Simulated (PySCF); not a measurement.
Mean harmonic wavenumber (cm⁻¹) of eight compounds of closed-shell metals: PBE-D3(BJ) beside PBE0-D3(BJ), computed with PySCF for isolated molecules in the bases named; differences from unrounded values. The eight are the first of their class met in an unordered collection, after screening for sound electronic states; none was chosen by its value. Each level has its own optimised geometry.

```json
[
 {"molecule": "C₂H₆AlCl, SMILES C[CH2][AlH][Cl]", "basis": "def2-SVP", "PBE0-D3(BJ)": "1331", "PBE-D3(BJ)": "…", "difference": "…"},
 {"molecule": "Al(Br)(OMe)(NH2) (CH5AlBrNO), SMILES [Al]([Br])([NH2])[O]C", "basis": "def2-SVP", "PBE0-D3(BJ)": "1268", "PBE-D3(BJ)": "1223", "difference": "-45"},
 {"molecule": "Al(F)3(MeCN) (C₂H₃AlF₃N), SMILES CC#N.[F][Al]([F])[F] (of its parts, which are bonded in the computed structure), neutral, multiplicity 1", "basis": "def2-SVP", "PBE0-D3(BJ)": "1014", "PBE-D3(BJ)": "…", "difference": "…"},
 {"molecule": "Zn(Br)(OMe) (CH₃BrOZn), SMILES C[O][Zn][Br]", "basis": "def2-SVP", "PBE0-D3(BJ)": "1232", "PBE-D3(BJ)": "1189", "difference": "-43"},
 {"molecule": "Ga(F)2(Cl)(NH3) (ClF2GaH3N), SMILES N.[Ga]([Cl])([F])[F] (of its parts, which are bonded in the computed structure), neutral, multiplicity 1", "basis": "def2-SVP", "PBE0-D3(BJ)": "1090", "PBE-D3(BJ)": "…", "difference": "…"},
 {"molecule": "AlAsFH₃O, SMILES [OH][Al]([F])[AsH2]", "basis": "def2-SVP", "PBE0-D3(BJ)": "943", "PBE-D3(BJ)": "907", "difference": "-36"},
 {"molecule": "Al(H)(OEt)(NH2) (C2H8AlNO), SMILES CC[O][AlH][NH2]", "basis": "def2-SVP", "PBE0-D3(BJ)": "1375", "PBE-D3(BJ)": "1329", "difference": "-46"},
 {"molecule": "Ga(F)2(OH)(SH2) (F₂GaH₃OS), SMILES S.[OH][Ga]([F])[F] (of its parts, which are bonded in the computed structure), neutral, multiplicity 1", "basis": "def2-SVP", "PBE0-D3(BJ)": "870", "PBE-D3(BJ)": "836", "difference": "-34"}
]
```

### Question
Complete the blanks. (Estimate from the structure and the level; the computed values follow.)

### Answer

- Al(F)3(MeCN) (C₂H₃AlF₃N), SMILES CC#N.[F][Al]([F])[F] (of its parts, which are bonded in the computed structure), neutral, multiplicity 1, PBE-D3(BJ): 979
- Al(F)3(MeCN) (C₂H₃AlF₃N), SMILES CC#N.[F][Al]([F])[F] (of its parts, which are bonded in the computed structure), neutral, multiplicity 1, difference: -35
- C₂H₆AlCl, SMILES C[CH2][AlH][Cl], PBE-D3(BJ): 1289
- C₂H₆AlCl, SMILES C[CH2][AlH][Cl], difference: -42
- Ga(F)2(Cl)(NH3) (ClF2GaH3N), SMILES N.[Ga]([Cl])([F])[F] (of its parts, which are bonded in the computed structure), neutral, multiplicity 1, PBE-D3(BJ): 1050
- Ga(F)2(Cl)(NH3) (ClF2GaH3N), SMILES N.[Ga]([Cl])([F])[F] (of its parts, which are bonded in the computed structure), neutral, multiplicity 1, difference: -40

PBE-D3(BJ) lies below PBE0-D3(BJ) in 8 and above it in 0 of the eight; the mean signed difference is -40 and the largest -46 cm⁻¹.
